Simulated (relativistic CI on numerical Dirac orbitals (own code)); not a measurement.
What each ingredient does to the levels of Fl40+

Base calculation: Dirac-Coulomb-Breit CI, KLI orbitals optimised for each configuration, model QED, unscaled Slater integrals.

CI space (outside the closed core [Kr] 4d10 4f14): 5s²5p⁶5d⁶, 5s²5p⁶5d⁵5f, 5s²5p⁵5d⁷, 5s²5p⁶5d⁵5g, 5s²5p⁶5d⁵6s, 5s²5p⁵5d⁶5f, 5s5p⁶5d⁷, 5s²5p⁶5d⁴5f6s, 5s²5p⁶5d⁵6p, 5s²5p⁵5d⁶5g, 5s5p⁶5d⁶5f, 5s²5p⁶5d⁴6s6p, 5s²5p⁶5d⁵7s, 5s²5p⁶5d⁵8s, 5s²5p⁶5d⁴6s², 5s²5p⁶5d³5f6s², 5s²5p⁶5d³5g6s², 5s²5p⁵5d⁴5f6s², 5p⁶5d⁸, 5p⁵5d⁹, 5p⁵5d⁸5f. Double excitations out of closed p, d and f shells are left out; levels of such configurations are missing from the list, as are those of other unlisted configurations, and high levels can miss mixing partners. These lack a partner that the ground configuration has and come out too high: 5s²5p⁵5d⁶5g.

Variants: (1) QED terms removed; (2) only the first configuration. Shifts of the energy above 5s²5p⁶5d⁶ ³F4, in cm⁻¹, for the lowest level and the first level of each name with at least 55 % of one term (blank where a level changes its place among those of its configuration and J or its character, or is not in the variant):

```
         Level     Base   Δ(1)   Δ(2)
 5s²5p⁶5d⁶ ³F4        0      0      0
 5s²5p⁶5d⁶ ³P0    83661    -19  -6064
 5s²5p⁶5d⁶ ⁵D3   326602   -590   -364
 5s²5p⁶5d⁶ ³G5   352130   -584  +2390
 5s²5p⁶5d⁶ ³H6   353441   -584  +3188
 5s²5p⁶5d⁶ ³P1   416986   -592   -234
 5s²5p⁶5d⁶ ³F3   422470   -588   +117
 5s²5p⁶5d⁶ ⁵D2   671688  -1176  -2530
 5s²5p⁶5d⁶ ⁵D0   680277  -1178  -4368
 5s²5p⁶5d⁶ ³H5   701649  -1175   +661
 5s²5p⁶5d⁶ ¹I6   712338  -1174  +1748
 5s²5p⁶5d⁶ ¹S0   884313  -1179  -3629
5s²5p⁵5d⁷ ⁵G°6  1738336  +3752       
5s²5p⁵5d⁷ ³P°0  1761277  +3682
```

At this charge energies of transitions that change n are usually good to better than 1 %, and those within a shell (Δn = 0) to a few per cent. Terms inside the open d or f shell come out 10 to 20 % too wide with unscaled integrals.

Ionisation energy from the two ground configurations alone: base 1481.59 eV.

LS names give the leading component of a level, which can be under half, so a name can repeat, a term be missing and a line seem to break the LS rules.

Cost: 3 timed runs behind this took 0.16 to 24 s of wall time each, on one thread of Intel Xeon Platinum 8259CL (Skylake/Cascade Lake). The hosts were shared, so the times are rough.
